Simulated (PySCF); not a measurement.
**Where the electron goes**

C3H9BO2Si2.
Z-matrix (Å and degrees, GFN2-xTB geometry), rows numbered from 1:
```
O 
B   1  1.3495
O   2  1.3630  1  118.47
C   2  1.5931  1  119.19  3   176.22
C   4  1.4908  2  110.50  1   150.24
C   5  1.3346  4  123.70  2    93.81
Si  6  1.8832  5  117.70  4     8.53
Si  4  1.9302  2  105.78  1   -91.06
H   1  0.9583  2  114.12  3     0.10
H   3  0.9579  2  115.59  1  -178.68
H   4  1.0907  2  109.14  1    29.02
H   5  1.0863  4  115.53  2   -82.22
H   6  1.0816  5  119.37  4  -175.79
H   7  1.4686  6  110.36  5   129.93
H   7  1.4745  6  110.63  5  -113.05
H   8  1.4708  4  107.83  2   140.08
H   8  1.4678  4  111.70  2    23.81
```

Theory: TDDFT B3LYP/def2-SVPD, vertical, gas phase, core orbitals frozen in the response (PySCF 2.14.0, density-fitted response routines).

Kohn–Sham orbitals with the atoms that hold most of them (Löwdin shares over 4%, at most four atoms; ? is withheld):

```
orbital  ε (eV)                               atoms
 LUMO+2   -0.03  Si8 24%, Si7 24%, H16 12%, H15 11%
 LUMO+1   -0.33     B2 22%, Si8 13%, Si7 12%, O3 7%
   LUMO   -0.77     C5 30%, C6 20%, Si7 12%, Si8 8%
   HOMO   -7.21                                   ?
 HOMO-1   -7.74                                   ?
 HOMO-2   -8.85     C6 20%, C4 15%, Si7 14%, C5 11%
 HOMO-3   -9.02     Si8 19%, O3 14%, C4 13%, C5 12%
```

**Question.** Which atoms hold the HOMO, and with what shares?

**Answer.** C6 (bonded to C, Si and H) 30%; C5 (bonded to 2 C and H) 23%; C4 (bonded to B, C, Si and H) 14%; B2 (bonded to C and 2 O) 6%. By element: carbon 66%, boron 6%.

**Question.** Give the leading atoms of the HOMO-1.

**Answer.** Si8 (bonded to C, Si and 2 H) 27%; Si7 (bonded to C, Si and 2 H) 27%; C6 (bonded to C, Si and H) 11%; C4 (bonded to B, C, Si and H) 11%. By element: silicon 54%, carbon 22% or more.

**Question.** How does S1 compare with the orbital gap of 6.44 eV?

**Answer.** S1 is at 5.70 eV (f = 0.032), 0.74 eV below the gap, made of HOMO→LUMO (77%), HOMO-1→LUMO (14%). Without the coupling terms of the response equations the lowest excitation would equal the gap.

Next come S2 at 5.93 eV (f 0.0093), HOMO-1→LUMO (61%), HOMO→LUMO+1 (27%); S3 at 6.04 eV (f 0.025), HOMO→LUMO+1 (69%), HOMO-1→LUMO (20%); S4 at 6.31 eV (f 0.012), HOMO→LUMO+2 (93%); S5 at 6.57 eV (f 0.0014), HOMO→LUMO+3 (60%), HOMO-1→LUMO+1 (34%).

One conformer stands for the species.

The TDDFT B3LYP/def2-SVPD run behind this (17 atoms in its input) took 71 s of wall time on one thread of Arm Neoverse V2, with a peak memory of 0.92 GiB. The host was shared, so the time is rough.
